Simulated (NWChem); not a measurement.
```
            SMILES          formula  geometry optimised at
-  ---------------  ---------------  ---------------------
A  [Ge]([NH2])[SH]  GeNH3S, singlet          PBE0/def2-SVP
B          C(B)C=C            C3H7B          PBE0/def2-SVP
C     O[Si](O)(F)I         SiH2O2IF          PBE0/def2-SVP
D    O[Si](O)(F)Cl        SiH2O2ClF          PBE0/def2-SVP
```

### Question
Rank by vertical ionisation energy (ΔSCF), lowest first, as NWChem gives it at PBE0/def2-SVP; def2 core potentials past Kr. Flexible species stand in one conformer each, which need not be the lowest.

### Answer
A (9.03 eV), B (9.42 eV), C (10.33 eV), D (11.83 eV)
